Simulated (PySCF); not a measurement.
An unknown is described by computed data only.

Elements present: C, H and Se. Monoisotopic mass: 149.9948 u.

* Polarisability: 92.0 au [wB97X-D/def2-SVPD]
* Rotational structure: rotational constants A, B, C: 3.293, 1.321, 0.995 GHz [PBE0-D3(BJ)/def2-SVP]
* Couplings: largest of the computed one-bond spin–spin couplings (means over like bonds): 13C–1H +169.3, 13C–1H +163.2, 13C–1H +161.5, 13C–1H +151.5, 13C–1H +134.0 (×3), 13C–1H +132.4, 13C–1H +132.4, 13C–13C +76.8 Hz [B3LYP/pcJ-1 (pcSseg-1 on Se), spin–dipole term left out]
* 13C NMR: chemical shifts (computed TMS as zero) by class: 143.6 (1 C), 120.4 (1 C), 45.0 (1 C), 43.2 (1 C), 31.4 (1 C) ppm [GIAO B97-2/pcSseg-1]
* 1H NMR: chemical shifts (computed TMS as zero) by class: 6.24 (1 H), 5.27 (1 H), 5.24 (1 H), 2.88 (1 H), 2.04 (1 H), 2.03 (1 H), 1.76 (1 H), 1.41 (3 H) ppm [GIAO B97-2/pcSseg-1]
* UV, first state: lowest singlet excitation: 4.87 eV (255 nm, f = 0.001) [TDDFT wB97X-D/def2-SVPD]
* Valence photoelectron: vertical ionisation energy: 8.67 eV [ΔSCF wB97X-D/def2-SVPD]
* Triplet: lowest triplet excitation (Tamm–Dancoff): 4.45 eV [TDA wB97X-D/def2-SVPD]
* NMR, other nuclei: isotropic shieldings of nuclei other than C and H, by class: 1667 (1 Se) ppm [GIAO B97-2/pcSseg-1]

Electronic properties: PySCF, gas phase, density fitting. Levels stand in brackets. One conformer (not necessarily the lowest) at the PBE0-D3(BJ)/def2-SVP geometry, without solvent, vibrations or thermal averaging. The calculation is non-relativistic and has no spin–orbit coupling, an omission that weighs most on selenium. NMR values are class means; diastereotopic atoms form classes of their own.

Question: Which formula fits the mass and the elements?

Answer: C5H10Se (calculated 149.9948). No other formula that holds each of these elements comes within 0.0003 u with a fitting electron parity and a possible valence count.

Question: Propose a structure and show how it fits.

Answer: Numbering: `[CH2:1]=[CH:2][CH2:3][C@@H:4]([CH3:5])[SeH:6]`. 5 carbons fall into 5 classes; from least to most shielded: alkene CH carbon [C2] (143.6 ppm), terminal =CH2 carbon [C1] (120.4 ppm), allylic carbon [C3] (45.0 ppm), sp3 carbon bound to selenium [C4] (43.2 ppm), methyl carbon [C5] (31.4 ppm). Hydrogen classes from least to most shielded: 1 H on an alkene CH carbon, C2 (6.24 ppm), 1 H on a terminal =CH2 carbon, C1 (5.27 ppm), 1 H on a terminal =CH2 carbon, C1 (5.24 ppm), 1 H on an sp3 carbon bound to selenium, C4 (2.88 ppm), 1 H on an allylic carbon, C3 (2.04 ppm), 1 H on an allylic carbon, C3 (2.03 ppm), 1 H on a selenium bonded to C and H, Se6 (1.76 ppm), 3 H on a methyl carbon, C5 (1.41 ppm). The other shieldings belong to: 1667 ppm, selenium bonded to C and H [Se6]. The couplings run between: +169.3 Hz, terminal =CH2 carbon [C1] and its hydrogen; +163.2 Hz, terminal =CH2 carbon [C1] and its hydrogen; +161.5 Hz, alkene CH carbon [C2] and its hydrogen; +151.5 Hz, sp3 carbon bound to selenium [C4] and its hydrogen; +134.0 Hz, methyl carbon [C5] and its hydrogen (with 2 like pairs); +132.4 Hz, allylic carbon [C3] and its hydrogen; +132.4 Hz, allylic carbon [C3] and its hydrogen; +76.8 Hz, terminal =CH2 carbon [C1] and alkene CH carbon [C2]. The first electron is taken from the HOMO, whose largest Löwdin shares are 0.77 on the selenium bonded to C and H, 0.09 on the sp3 carbon bound to selenium and 0.06 on the hydrogen on selenium. The optimised geometry has point group C1 and is an asymmetric top. Structure: `C=CC[C@@H](C)[SeH]`. Computed isomers that give other values at the same levels: `C[C@@H]1CC[Se]C1` (rotational constant A: 4.921 GHz; this holds for the one conformer computed); `CC[Se]C1CC1` (rotational constant A: 3.563 GHz; this holds for the one conformer computed); `C=C[Se]CCC` (rotational constant A: 3.976 GHz; this holds for the one conformer computed). The assignments are read from this structure; whether some other isomer fits the data as well wasn't checked. The mirror image fits equally. NMR values of atoms bound to Se lack the spin–orbit term that these neighbours bring.

Shape of the structure used: `[CH2:1]=[CH:2][CH2:3][C@@H:4]([CH3:5])[SeH:6]`: C1–C2–C3–C4 -115°, C2–C3–C4–C5 174°, H–Se6–C4–C3 178°.

Time and hardware: 7 timed runs behind this (inputs of 16 atoms) took 26 s to 2.4 min of wall time each (median 73 s), on one thread (processor not recorded). Of these: B97-2/pcSseg-1 NMR shielding, 26 s; PBE0-D3(BJ)/def2-SVP geometry optimisation (4 runs), 46 s to 1.8 min each; TDDFT wB97X-D/def2-SVPD, 2.4 min. This isn't a like-for-like benchmark.
